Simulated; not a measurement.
A nudged elastic band was laid between two geometries of F2H2Si + FH + H3N (11 atoms, charge 0, multiplicity 1).

All numbers below come from RKS PBE-D4/cc-pVDZ.

| Item | Value |
| --- | --- |
| movable images | 7 |
| climbing image | yes |
| spring | 5.0 eV/Å² |
| optimiser | quadratic models (default) |
| start path | through a guess of the saddle point |
| force threshold | 0.05 eV/Å |
| iteration limit | 60 |
| end points | relaxed |

Image 0:

```xyz
11
Properties=species:S:1:pos:R:3
Si -1.457 -0.041 -0.894
H -1.869 0.986 0.118
F -0.510 -1.264 -0.196
F -2.885 -0.915 -1.013
H -1.179 0.208 -2.341
H 0.965 0.682 0.063
F 0.355 1.060 -0.768
H 1.413 0.378 2.011
N 1.564 -0.003 1.068
H 2.567 -0.203 0.963
H 1.036 -0.889 0.988
```

Image 8:

```xyz
11
Properties=species:S:1:pos:R:3
Si -1.188 -0.216 -1.429
H -1.025 0.676 1.884
F -0.510 -1.499 -0.663
F -2.524 0.232 -0.597
H -1.524 -0.562 -2.833
H 1.660 0.651 0.196
F -0.111 1.023 -1.379
H -0.291 0.511 1.713
N 2.092 -0.110 0.742
H 1.993 0.187 1.725
H 1.427 -0.892 0.641
```

Problem. What changes between the two ends?

Solution. Bonds broken: Si1–H2, H8–N9. Bonds formed: H2–H8. F2H2Si + FH + H3N becomes F3HSi + H2 + H3N.

Problem. What energy profile does the band end with?

Solution. The forces met the threshold. The highest image is number 4 of 0 to 8, 0.58 eV above the first end and 0.66 eV above the last; the last end lies 0.07 eV below the first. A vibrational analysis at the climbing image gives one clearly imaginary mode, 139i cm⁻¹: a first-order saddle point. The orbitals stay closed-shell, which can raise the energy where a bond breaks towards radicals; this wasn't checked here.

| image | path coordinate (Å) | energy (eV) | Si1–H2 (Å) | H8–N9 (Å) | H2–H8 (Å) |
| --- | --- | --- | --- | --- | --- |
| 0 | 0.00 | 0.00 | 1.50 | 1.03 | 3.84 |
| 1 | 0.84 | 0.02 | 1.50 | 1.03 | 3.13 |
| 2 | 1.68 | 0.07 | 1.51 | 1.03 | 2.42 |
| 3 | 2.52 | 0.38 | 1.55 | 1.05 | 1.68 |
| 4 | 3.37 | 0.58 | 1.65 | 1.16 | 1.22 |
| 5 | 3.98 | 0.39 | 2.00 | 1.62 | 0.86 |
| 6 | 4.60 | 0.29 | 2.32 | 2.18 | 0.78 |
| 7 | 5.21 | -0.03 | 2.88 | 2.50 | 0.77 |
| 8 | 5.82 | -0.07 | 3.44 | 2.65 | 0.77 |

Problem. What is the geometry of the highest image?

Solution. 
```xyz
11
Properties=species:S:1:pos:R:3
Si -1.127 -0.025 -0.842
H -0.942 0.501 0.706
F -0.398 -1.510 -0.402
F -2.763 0.173 -0.491
H -1.355 -0.302 -2.306
H 1.559 0.578 0.100
F 0.226 1.020 -1.191
H 0.212 0.286 1.034
N 1.335 0.027 0.954
H 1.943 0.222 1.757
H 1.310 -0.971 0.681
```

Problem. What are the harmonic wavenumbers there?

Solution. 139i, 76, 128, 200, 221, 313, 394, 399, 484, 558, 728, 821, 839, 908, 983, 1077, 1308, 1368, 1401, 1461, 1578, 1601, 2011, 2138, 3260, 3393, 3513 cm⁻¹.

Time of the run: 4.2 min on 2 threads of Arm Neoverse V1 (shared host), peak memory 0.15 GiB.
